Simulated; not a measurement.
Basis sets compared for `C[Si](C)(C)C#Cc1ccc(-c2ccc(-c3ccc(-c4ccc(C#C[Si](C)(C)C)o4)o3)o2)o1`. The state is a singlet with charge 0. Geometry PBE-D4/def2-SVP. The program on 2 threads of AMD EPYC 7R13 on a shared host and a share (18 GiB) of an NVIDIA H100 80GB HBM3; times are rough, and most runs start from earlier orbitals.

```xyz
58

C    -4.031    6.685   -8.684
Si   -2.491    5.594   -8.579
C    -2.638    4.115   -9.748
C    -0.940    6.598   -8.978
C    -2.355    4.952   -6.850
C    -2.264    4.525   -5.691
C    -2.177    4.061   -4.367
C    -2.744    4.508   -3.176
C    -2.295    3.637   -2.150
C    -1.473    2.701   -2.771
C    -0.733    1.580   -2.274
C     0.089    0.642   -2.887
C     0.539   -0.230   -1.860
C    -0.034    0.226   -0.678
C     0.037   -0.225    0.678
C    -0.535    0.232    1.860
C    -0.086   -0.641    2.888
C     0.735   -1.580    2.274
C     1.474   -2.702    2.771
C     2.294   -3.639    2.149
C     2.743   -4.511    3.175
C     2.177   -4.063    4.366
C     2.264   -4.527    5.690
C     2.355   -4.953    6.849
Si    2.491   -5.592    8.580
C     3.738   -7.012    8.585
C     0.788   -6.200    9.133
C     3.080   -4.182    9.693
O     1.398   -2.951    4.109
O     0.810   -1.328    0.929
O    -0.809    1.328   -0.929
O    -1.397    2.950   -4.110
H    -4.945    6.109   -8.432
H    -4.150    7.088   -9.711
H    -3.960    7.542   -7.984
H    -1.754    3.451   -9.660
H    -2.707    4.457  -10.802
H    -3.541    3.515   -9.518
H    -0.028    5.974   -8.880
H    -0.838    7.462   -8.292
H    -0.982    6.984  -10.018
H    -3.409    5.373   -3.081
H    -2.532    3.673   -1.082
H     0.326    0.605   -3.955
H     1.204   -1.095   -1.954
H    -1.199    1.097    1.955
H    -0.322   -0.604    3.956
H     2.529   -3.676    1.081
H     3.406   -5.377    3.079
H     4.735   -6.668    8.244
H     3.410   -7.834    7.916
H     3.848   -7.426    9.609
H     0.430   -7.023    8.482
H     0.828   -6.575   10.177
H     0.042   -5.381    9.090
H     4.075   -3.813    9.374
H     2.371   -3.330    9.660
H     3.157   -4.524   10.747
```

Single mean-field runs in def2-SVP, def2-TZVP are fitted with def2-universal-jkfit.

Binding counts from free atoms (C triplet, Si triplet, O triplet, H doublet) in the same basis, without a counterpoise term.

```
           level  functions  energy (Eh)  HOMO (eV)  LUMO (eV)  binding per atom (eV)  wall time
 PBE-D4/def2-SVP        586   -1883.2888      -4.43      -2.54                   5.11       11 s
PBE0-D4/def2-SVP        586   -1883.4195      -5.21      -1.98                   4.99       13 s
```

Task: Estimate the rows for PBE-D4/def2-TZVP, PBE0-D4/def2-TZVP.

Result: 
```csv
level,functions,energy (Eh),HOMO (eV),LUMO (eV),binding per atom (eV),wall time
PBE-D4/def2-TZVP,1160,-1884.9097,-4.48,-2.64,5.04,14 s
PBE0-D4/def2-TZVP,1160,-1885.0264,-5.19,-2.03,4.92,12 s
```
